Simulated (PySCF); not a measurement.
A species of formula C7H10OSi has this rotational fingerprint, computed with PySCF, PBE0-D3(BJ)/def2-SVP geometry optimisation, gas phase:

| Quantity | Value |
| --- | --- |
| Rotational constants | A = 2136, B = 968.4, C = 751.0 MHz |
| Dipole components | \|μa\| = 0.61 D, \|μb\| = 0.32 D, \|μc\| = 0.65 D |
| Inertial defect | -85.50 u·Å² |
| κ | -0.69 |

Problem. Which structure is it? (One computed conformer of each.)
A. `[cH:1]1[cH:2][o:3][c:4]([C@@H:5]2[CH2:6][CH2:7][SiH2:8]2)[cH:9]1` with O3–C4–C5–C6 52°, C4–C5–C6–C7 -150°, C5–C6–C7–Si8 23°, C6–C7–Si8–C5 -19°, C4–C5–Si8–C7 140°
B. `[CH:1]#[C:2][SiH2:3][O:4]/[CH:5]=[CH:6]/[CH2:7][CH:8]=[CH2:9]` with C2–Si3–O4–C5 65°, Si3–O4–C5–C6 -4°, C5–C6–C7–C8 -116°, C6–C7–C8–C9 -119°
C. `[CH2:1]=[C:2]1[CH:3]=[CH:4]/[C:5]1=[C:6](/[CH3:7])[O:8][SiH3:9]` with C5–C6–O8–Si9 163°
D. `[CH:1]#[C:2][C:3]1=[CH:4][C@@H:5]([CH3:6])[Si@@H:7]([OH:8])[CH2:9]1` with C5–Si7–O8–H -79°, C3–C4–C5–C6 -134°, C4–C5–Si7–O8 -100°, C5–Si7–C9–C3 -13°, C2–C3–C9–Si7 -171°
E. `[CH:1]#[C:2][C@@H:3]1[CH2:4][Si@@H:5]1/[CH:6]=[CH:7]/[O:8][CH3:9]` with C4–Si5–C6–C7 149°, C6–C7–O8–C9 -1°
F. `[CH:1]#[C:2][C:3]1=[CH:4][C@@H:5]([CH3:6])[Si@H:7]([OH:8])[CH2:9]1` with C5–Si7–O8–H -62°, C3–C4–C5–C6 -110°, C4–C5–Si7–O8 103°, C5–Si7–C9–C3 15°, C2–C3–C9–Si7 169°

Solution. F. It is C#CC1=C[C@@H](C)[Si@H](O)C1, an asymmetric top, point group C1. The candidates at the same level (rigid rotor, commonest isotopes):

```tsv
SMILES	A (MHz)	B (MHz)	C (MHz)	μa (D)	μb (D)	μc (D)	Δ (u·Å²)	point group	rotor
C#CC1=C[C@@H](C)[Si@@H](O)C1	2368	938.0	757.7	1.70	0.53	0.57	-85.15	C1	asymmetric top
C#C[SiH2]O/C=C/CC=C	2227	605.3	531.8	0.10	0.97	0.12	-111.56	C1	near-prolate asymmetric top
C=C1C=C/C1=C(/C)O[SiH3]	3190	754.4	618.7	0.94	0.69	0.14	-11.55	C1	asymmetric top
C#C[C@@H]1C[Si@@H]1/C=C/OC	2248	717.3	579.0	1.72	0.14	0.56	-56.56	C1	asymmetric top
C#CC1=C[C@@H](C)[Si@H](O)C1	2136	968.4	751.0	0.61	0.32	0.65	-85.50	C1	asymmetric top
c1coc([C@@H]2CC[SiH2]2)c1	3627	803.7	797.9	0.31	0.44	0.33	-134.73	C1	near-prolate asymmetric top
```

`c1coc([C@@H]2CC[SiH2]2)c1` has A 70 % too high; `C#C[SiH2]O/C=C/CC=C` has B 37 % too low; `C#C[C@@H]1C[Si@@H]1/C=C/OC` has B 26 % too low; `C=C1C=C/C1=C(/C)O[SiH3]` has A 49 % too high; `C#CC1=C[C@@H](C)[Si@@H](O)C1` has A 11 % too high. No structure here is proved a minimum.

Timing: 6 timed runs behind this (PBE0-D3(BJ)/def2-SVP geometry optimisation; inputs of 19 atoms) took 5.2 to 8.2 min of wall time each (median 6 min), on one thread of Arm Neoverse N1 or Intel Xeon at 2.7 GHz. The hosts were shared with other jobs.
